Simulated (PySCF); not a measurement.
Someone meant to run PySCF with TPSS/def2-SVP on CH4OSn (SMILES [CH3][Sn][OH]), singlet, geometry from GFN2-xTB (such geometries of metal compounds can be far from the true shape) (core potentials on Sn).

Input for PySCF:
```python
from pyscf import gto, scf, dft

mol = gto.M(
    atom='''
Sn    0.091515   -0.079954    0.383875
C     0.305278    1.690733   -1.014162
H    -0.358589    2.512080   -0.732502
H     0.043447    1.385743   -2.026546
H     1.320207    2.095599   -1.034065
O    -0.790653   -1.249615   -1.052311
H    -1.087260   -2.143209   -0.897167
''',
    basis='def2-svp',
    ecp={'Sn': 'def2-svp'},
    charge=0,
    spin=0,
    verbose=4,
)

mf = dft.RKS(mol)
mf.xc = 'tpss,lyp'
mf.kernel()
```

What the program printed (banner, timings and long lists left out):

```
PySCF version 2.14.0

[INPUT] verbose = 4
[INPUT] num. atoms = 7
[INPUT] num. electrons = 40
[INPUT] charge = 0
[INPUT] spin (= nelec alpha-beta = 2S) = 0
[INPUT] symmetry False subgroup None
[INPUT] Mole.unit = angstrom
[INPUT] Symbol           X                Y                Z      unit          X                Y                Z       unit  Magmom
[INPUT]  1 Sn     0.091515000000  -0.079954000000   0.383875000000 AA    0.172938286290  -0.151091162563   0.725418616067 Bohr   0.0
[INPUT]  2 C      0.305278000000   1.690733000000  -1.014162000000 AA    0.576891811855   3.195022319764  -1.916488425941 Bohr   0.0
[INPUT]  3 H     -0.358589000000   2.512080000000  -0.732502000000 AA   -0.677635001282   4.747143202997  -1.384228165696 Bohr   0.0
[INPUT]  4 H      0.043447000000   1.385743000000  -2.026546000000 AA    0.082102930934   2.618674749033  -3.829616918833 Bohr   0.0
[INPUT]  5 H      1.320207000000   2.095599000000  -1.034065000000 AA    2.494829657734   3.960108176912  -1.954099644998 Bohr   0.0
[INPUT]  6 O     -0.790653000000  -1.249615000000  -1.052311000000 AA   -1.494117629566  -2.361430111148  -1.988579587867 Bohr   0.0
[INPUT]  7 H     -1.087260000000  -2.143209000000  -0.897167000000 AA   -2.054623626195  -4.050078037703  -1.695399917998 Bohr   0.0

nuclear repulsion = 119.706140361296
number of shells = 34
number of NR pGTOs = 137
number of NR cGTOs = 74
basis = def2-svp
ecp = {'Sn': 'def2-svp'}

******** <class 'pyscf.dft.rks.RKS'> ********
method = RKS
initial guess = minao
damping factor = 0
level_shift factor = 0
DIIS = <class 'pyscf.scf.diis.CDIIS'>
diis_start_cycle = 1
diis_space = 8
diis_damp = 0
SCF conv_tol = 1e-09
SCF conv_tol_grad = None
SCF max_cycles = 50
direct_scf = True
direct_scf_tol = 1e-13
XC library pyscf.dft.libxc version 7.1.2
    S. Lehtola, C. Steigemann, M. J. T. Oliveira, and M. A. L. Marques,  SoftwareX 7, 1–5 (2018)
XC functionals = tpss,lyp
    J. Tao, J. P. Perdew, V. N. Staroverov, and G. E. Scuseria,  Phys. Rev. Lett. 91, 146401 (2003)
    J. P. Perdew, J. Tao, V. N. Staroverov, and G. E. Scuseria,  J. Chem. Phys. 120, 6898 (2004)
    C. Lee, W. Yang, and R. G. Parr,  Phys. Rev. B 37, 785 (1988)
    B. Miehlich, A. Savin, H. Stoll, and H. Preuss,  Chem. Phys. Lett. 157, 200 (1989)
radial grids:
    Treutler-Ahlrichs [JCP 102, 346 (1995); DOI:10.1063/1.469408] (M4) radial grids

becke partition: Becke, JCP 88, 2547 (1988); DOI:10.1063/1.454033
pruning grids: <function nwchem_prune>
grids dens level: 3
symmetrized grids: False
atomic radii adjust function: <function treutler_atomic_radii_adjust>
small_rho_cutoff = 0
Set gradient conv threshold to 3.16228e-05
Initial guess from minao.
tot grids = 89392
init E= -307.154199035658
  HOMO = -0.745879393266216  LUMO = -0.711878733407335  gap/eV = 0.92521
cycle= 1 E= -327.738858651457  delta_E= -20.6  |g|=  2.9  |ddm|= 7.49
  HOMO = 0.0523692701132424  LUMO = 0.0563457750051108  gap/eV = 0.10821
cycle= 2 E= -308.752853932592  delta_E=   19  |g|= 7.88  |ddm|= 20.9
  HOMO = -0.165951010017665  LUMO = -0.0714612011018474  gap/eV = 2.57120
cycle= 3 E= -329.735820297852  delta_E=  -21  |g|= 0.311  |ddm|=   20
  HOMO = -0.192350855330805  LUMO = -0.110343406362919  gap/eV = 2.23154
cycle= 4 E= -329.691906681874  delta_E= 0.0439  |g|= 0.52  |ddm|= 0.989
  HOMO = -0.190148945812251  LUMO = -0.105871102632918  gap/eV = 2.29332
cycle= 5 E= -329.746382199894  delta_E= -0.0545  |g|= 0.319  |ddm|= 0.716
  HOMO = -0.181871642481152  LUMO = -0.0990264575107815  gap/eV = 2.25433
cycle= 6 E= -329.767568330072  delta_E= -0.0212  |g|= 0.0581  |ddm|= 0.277
  HOMO = -0.185361276818277  LUMO = -0.0987067236139616  gap/eV = 2.35799
cycle= 7 E= -329.768448584349  delta_E= -0.00088  |g|= 0.0183  |ddm|= 0.0781
  HOMO = -0.184108099169588  LUMO = -0.0982612223508355  gap/eV = 2.33601
cycle= 8 E= -329.768542894311  delta_E= -9.43e-05  |g|= 0.0033  |ddm|= 0.0183
  HOMO = -0.184261264600227  LUMO = -0.098459712623935  gap/eV = 2.33478
cycle= 9 E= -329.768546619553  delta_E= -3.73e-06  |g|= 0.000385  |ddm|= 0.00538
  HOMO = -0.184266473863747  LUMO = -0.0984703714047335  gap/eV = 2.33463
cycle= 10 E= -329.768546663508  delta_E= -4.4e-08  |g|= 0.000159  |ddm|= 0.000948
  HOMO = -0.184264476185881  LUMO = -0.0984676139558012  gap/eV = 2.33465
cycle= 11 E= -329.768546675632  delta_E= -1.21e-08  |g|= 3.62e-05  |ddm|= 0.000382
  HOMO = -0.184263800408768  LUMO = -0.0984665203427397  gap/eV = 2.33466
cycle= 12 E= -329.768546676184  delta_E= -5.52e-10  |g|= 9.25e-06  |ddm|= 7.8e-05
  HOMO = -0.184263914078382  LUMO = -0.0984667290131789  gap/eV = 2.33466
Extra cycle  E= -329.768546675952  delta_E= 2.32e-10  |g|= 3.22e-05  |ddm|= 4.17e-05
converged SCF energy = -329.768546675952
```

**Question.** What went wrong, and how is it mended?

**Answer.** The correlation part of another functional was typed. The run ends without an error, but with the wrong result: -329.76855 Eh against -329.87951 Eh for the correct input (69.6 kcal/mol). Signs: functional in use tpss,lyp in place of tpss. Mend: 'tpss'.
```diff
 mf = dft.RKS(mol)
-mf.xc = 'tpss,lyp'
+mf.xc = 'tpss'
 mf.kernel()
```
